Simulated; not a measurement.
Polarisabilities and homonuclear dispersion coefficients (atomic units). Code: a radial shooting solver on a logarithmic mesh with Libxc functionals. Model: scalar-relativistic Kohn-Sham, LDA (Slater exchange, VWN5 correlation), spin-polarised, spherical densities, finite nucleus; open shells are filled with parallel spins first; Fermi nuclear charge, rms radius of each element as measured or else 0.836 A^(1/3) + 0.57 fm. Response by self-consistent Sternheimer equations with the Hartree and adiabatic LDA kernel, the relativistic mass of each level held fixed and spin-orbit coupling left out. "Uncoupled" leaves out the induced potential. Quadrupole and octupole values are given only where no p, d or f shell is open.

| species | configuration | alpha1 (bohr^3) | alpha1, uncoupled | alpha2 (bohr^5) | alpha3 (bohr^7) | C6 | C8 | recommended alpha1 |
|---|---|---|---|---|---|---|---|---|
| F | [He] 2s2 2p5 | 4.209 | 4.894 | - | - | 11.36 | - | 3.74 +/- 0.08 |
| F+ | [He] 2s2 2p4 | 1.888 | 2.329 | - | - | 3.535 | - | - |
| F2+ | [He] 2s2 2p3 | 1.226 | 1.584 | - | - | 1.567 | - | - |
| F3+ | [He] 2s2 2p2 | 0.9294 | 1.347 | - | - | 0.8390 | - | - |
| F4+ | [He] 2s2 2p1 | 0.7843 | 1.302 | - | - | 0.5102 | - | - |
| F5+ | [He] 2s2 | 0.7387 | 1.381 | 0.2106 | 0.2208 | 0.3651 | 0.8896 | - |
| F6+ | [He] 2s1 | 0.5909 | 0.6926 | 0.08159 | 0.07298 | 0.1565 | 0.2054 | - |

Recommended values: Schwerdtfeger and Nagle, table of static dipole polarisabilities (2023 update), measured or computed.

Cost: 7 timed runs behind this took 0.27 to 5.9 s of wall time each (median 0.45 s), on one thread (processor not recorded).
